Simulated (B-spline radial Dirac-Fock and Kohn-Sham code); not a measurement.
Two-hole binding energies of Ac²⁺

System: actinium as Ac²⁺, configuration [Rn] 7s1.

Model: ΔSCF Dirac-Fock with Breit, self-energy and vacuum polarisation, finite nucleus, configuration average. Program: a radial B-spline solver. U is the two-hole binding energy less the two single-hole energies, the effective repulsion of the holes after relaxation. Each two-hole energy is an average over J within one jj subconfiguration.

| holes | E(a) (eV) | E(b) (eV) | E(ab) (eV) | U (eV) |
| --- | --- | --- | --- | --- |
| 1s⁻² | 106774.3 | 106774.3 | 215452.8 | 1904.1 |
| 1s⁻¹ 2p1/2⁻¹ | 106774.3 | 19104.7 | 126461.8 | 582.7 |
| 1s⁻¹ 2p3/2⁻¹ | 106774.3 | 15893.0 | 123097.3 | 430.0 |
| 1s⁻¹ 3d5/2⁻¹ | 106774.3 | 3243.8 | ? | ? |
| 2s⁻¹ 3p1/2⁻¹ | 19875.0 | 4685.4 | 24692.5 | 132.1 |
| 2p1/2⁻¹ 3s⁻¹ | 19104.7 | 5032.0 | 24262.6 | 125.8 |
| 2p1/2⁻¹ 3d5/2⁻¹ | 19104.7 | 3243.8 | 22477.9 | 129.3 |
| 2p3/2⁻¹ 3p1/2⁻¹ | 15893.0 | 4685.4 | 20711.6 | 133.2 |
| 2p3/2⁻¹ 3d5/2⁻¹ | 15893.0 | 3243.8 | 19260.7 | 123.9 |
| 3d3/2⁻² | 3394.3 | 3394.3 | 6888.3 | 99.6 |
| 4d3/2⁻¹ 4d5/2⁻¹ | 703.4 | 668.0 | 1409.8 | 38.4 |
| 4d5/2⁻² | 668.0 | 668.0 | 1373.5 | 37.5 |
| 4f7/2⁻² | 330.7 | 330.7 | 699.5 | 38.2 |
| 5d3/2⁻² | 106.8 | 106.8 | 231.9 | 18.3 |

Problem. Give the missing two-hole energy and U.

Solution. E(ab) = 110146.4 eV and U = 128.3 eV.

Run: 70 s of CPU time on 1 thread of Intel(R) Xeon(R) Platinum 8375C CPU @ 2.90GHz (shared host), peak memory 0.68 GiB.

Values without a named source are computed, but for edge energies of neutral atoms, which are taken from tables.
